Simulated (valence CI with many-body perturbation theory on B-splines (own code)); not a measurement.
E1 transitions of Fr LXXV

Method: configuration interaction combined with many-body perturbation theory (CI+MBPT): three valence electrons over a frozen Dirac-Fock core [Ne], radial functions for each j: 11 s, 11 p, 10 d, 8 f, 5 g, 2 h, with the one-electron correlation potential Σ1, the two-electron term Σ2, the three-electron term Σ3, Breit, model QED; selected CI, second order for the rest, scaled by the run's own slope (own B-spline code, finite nucleus).

No measured spectrum was set against this ion. As an estimate, large intervals hold to a few tenths of a per cent, small ones and those within an open d or f shell to about a per cent.

Lines 1 to 50 of 579 in falling wavelength, among levels below 361.49 Ry, chosen from the strongest by gf and those to the six lowest levels. Wavelengths and rates use the calculated energies. Electric multipoles are in the length gauge with retardation, E1 and E2 with the static RPA response of the core. Weak lines are less certain than strong ones. Lines between different terms over intervals too small for the method are left out, as are lines whose strength nearly cancels. The highest levels of a list are the least certain.

Levels are named by their leading jj configuration (3d3/2^4 stands for four electrons in 3d with j = 3/2), which in mixed levels can hold well under half, so a name can repeat and another be missing. Letters in brackets count levels of one name in rising energy.

```
λ vac (nm)                          Upper                       Lower   A (s⁻¹)  log gf  Branch %
     13.74     (3s 3p1/2 4p1/2) J=1/2 [a]     (3s 3p1/2 4s) J=1/2 [a]  1.60e+10   -1.04       0.0
     13.67         (3s 3p1/2 4p1/2) J=3/2         (3s 3p1/2 4s) J=3/2  1.04e+10   -0.94       0.0
     12.69             (3s^2 4p1/2) J=1/2             (3s^2 4s) J=1/2  2.18e+10   -0.98       0.1
     11.18     (3s 3p1/2 4p1/2) J=1/2 [b]         (3s 3p1/2 4s) J=3/2  2.84e+10   -0.97       0.0
     6.848     (3s 3p1/2 3p3/2) J=3/2 [a]          (3s^2 3p3/2) J=3/2  3.09e+09   -2.06       4.5
     6.537      (3p1/2 3d3/2 3d5/2) J=9/2  (3s 3d3/2 3d5/2) J=7/2 [b]  2.44e+10   -0.81       4.2
     6.500      (3p1/2 3p3/2 3d5/2) J=9/2  (3s 3p3/2 3d5/2) J=7/2 [b]  1.47e+10   -1.03       0.4
     6.155  (3p1/2 3d3/2 3d5/2) J=7/2 [a]  (3s 3d3/2 3d5/2) J=5/2 [a]  2.05e+10   -1.03       3.3
     6.075         (3s 3p1/2 3p3/2) J=5/2          (3s^2 3p3/2) J=3/2  2.34e+10   -1.11      99.5
     6.059         (3s 3p1/2 3d5/2) J=7/2          (3s^2 3d5/2) J=5/2  3.65e+10   -0.79       7.2
     5.957          (3p1/2 3d5/2^2) J=9/2          (3s 3d5/2^2) J=7/2  5.33e+10   -0.55       5.6
     5.938     (3s 3p1/2 3d3/2) J=3/2 [a]  (3s 3p1/2 3p3/2) J=3/2 [b]  9.13e+07   -3.71       0.0
     5.838          (3p1/2 3d5/2^2) J=5/2          (3s 3d5/2^2) J=3/2  4.43e+10   -0.87       3.7
     5.636      (3p1/2 3p3/2 3d3/2) J=7/2      (3s 3p3/2 3d3/2) J=7/2  2.78e+10   -0.98       0.4
     5.634             (3s 3p1/2^2) J=1/2          (3s^2 3p1/2) J=1/2  6.22e+10   -1.23     100.0
     5.613  (3p1/2 3p3/2 3d5/2) J=5/2 [a]  (3s 3p3/2 3d5/2) J=3/2 [a]  3.97e+10   -0.95       0.8
     5.490          (3p1/2 3d5/2^2) J=3/2          (3s 3d5/2^2) J=5/2  6.67e+10   -0.92       5.0
     5.467     (3s 3p1/2 3p3/2) J=3/2 [b]          (3s^2 3p3/2) J=3/2  4.04e+10   -1.14       1.6
     5.467          (3p1/2^2 3p3/2) J=3/2  (3s 3p1/2 3p3/2) J=3/2 [b]  5.41e+10   -1.01       3.1
     5.454          (3p1/2^2 3d5/2) J=5/2      (3s 3p1/2 3d5/2) J=3/2  5.35e+10   -0.84       8.1
     5.400          (3p1/2 3d5/2^2) J=5/2          (3s 3d5/2^2) J=5/2  4.94e+10   -0.89       4.2
     5.387          (3p1/2 3d5/2^2) J=7/2          (3s 3d5/2^2) J=9/2  6.55e+10   -0.64       5.4
     5.356     (3s 3p1/2 3d3/2) J=3/2 [a]      (3s 3p1/2 3p3/2) J=5/2  1.72e+10   -1.53       5.3
     5.353  (3p1/2 3p3/2 3d5/2) J=3/2 [a]  (3s 3p3/2 3d5/2) J=5/2 [a]  6.23e+10   -0.97       1.0
     5.349          (3p1/2^2 3d5/2) J=5/2  (3s 3p1/2 3d5/2) J=5/2 [b]  5.39e+10   -0.86       8.2
     5.285  (3p1/2 3d3/2 3d5/2) J=7/2 [b]      (3s 3d3/2 3d5/2) J=9/2  6.50e+10   -0.66       0.7
     5.261         (3s 3p1/2 3d3/2) J=5/2  (3s 3p1/2 3p3/2) J=3/2 [b]  1.50e+10   -1.43      35.2
     5.259          (3p1/2 3p3/2^2) J=5/2          (3s 3p3/2^2) J=5/2  3.95e+10   -1.01       0.9
     5.259  (3p1/2 3p3/2 3d5/2) J=5/2 [a]  (3s 3p3/2 3d5/2) J=5/2 [a]  3.95e+10   -1.01       0.8
     5.233          (3p1/2 3d5/2^2) J=9/2          (3s 3d5/2^2) J=9/2  4.34e+10   -0.75       4.5
     5.182  (3p1/2 3p3/2 3d5/2) J=7/2 [b]  (3s 3p3/2 3d5/2) J=7/2 [a]  3.52e+10   -0.95       1.0
     5.147  (3p1/2 3p3/2 3d3/2) J=5/2 [a]       (3p1/2 3p3/2^2) J=5/2  4.44e+10   -0.98       1.0
     5.132         (3s 3p1/2 3p3/2) J=1/2          (3s^2 3p3/2) J=3/2  4.89e+10   -1.41       0.4
     5.105          (3p1/2^2 3d3/2) J=3/2      (3s 3p1/2 3d3/2) J=5/2  1.10e+11   -0.77      49.4
     5.097  (3p1/2 3p3/2 3d5/2) J=5/2 [b]  (3s 3p3/2 3d5/2) J=7/2 [a]  5.40e+10   -0.90       0.7
     5.080          (3p1/2^2 3d5/2) J=5/2      (3s 3p1/2 3d5/2) J=7/2  1.01e+11   -0.63      15.2
     5.064  (3p1/2 3p3/2 3d5/2) J=7/2 [a]      (3s 3p3/2 3d5/2) J=9/2  7.73e+10   -0.62       1.1
     5.062          (3p1/2 3p3/2^2) J=3/2          (3s 3p3/2^2) J=5/2  8.20e+10   -0.90       0.7
     4.995  (3p1/2 3p3/2 3d3/2) J=5/2 [b]      (3s 3p3/2 3d3/2) J=7/2  8.55e+10   -0.72       0.7
     4.970          (3p1/2^2 3p3/2) J=3/2      (3s 3p1/2 3p3/2) J=5/2  8.65e+10   -0.89       5.0
     4.925          (3p1/2^2 3d3/2) J=3/2       (3p1/2^2 3p3/2) J=3/2  7.45e+10   -0.97      33.5
     4.909      (3p1/2 3p3/2 3d5/2) J=9/2      (3s 3p3/2 3d5/2) J=9/2  5.46e+10   -0.71       1.6
     4.871     (3s 3p1/2 3d3/2) J=3/2 [a]  (3s 3p1/2 3p3/2) J=3/2 [a]  2.24e+10   -1.50       6.9
     4.799         (3s 3p1/2 3d3/2) J=5/2      (3s 3p1/2 3p3/2) J=5/2  1.48e+10   -1.51      34.7
     4.600         (3s 3p1/2 3d3/2) J=1/2  (3s 3p1/2 3p3/2) J=3/2 [b]  2.15e+09   -2.87       0.0
     4.571      (3p1/2 3d3/2 3d5/2) J=9/2   (3p1/2 3p3/2 3d5/2) J=9/2  4.51e+10   -0.85       7.8
     4.550          (3p1/2^2 3p3/2) J=3/2  (3s 3p1/2 3p3/2) J=3/2 [a]  8.39e+09   -1.98       0.5
     4.398     (3s 3p1/2 3d3/2) J=3/2 [b]  (3s 3p1/2 3p3/2) J=3/2 [b]  3.53e+09   -2.39       0.0
     4.106         (3d3/2 3d5/2^2) J=11/2      (3p3/2 3d5/2^2) J=11/2  3.41e+10   -0.99       0.5
     4.071     (3s 3p1/2 3d3/2) J=3/2 [b]      (3s 3p1/2 3p3/2) J=5/2  1.06e+10   -1.98       0.1
```

The calculation behind this took 30 s of wall time on one thread of AMD EPYC 9R45 (Zen 5). The host was shared, so the time is rough.
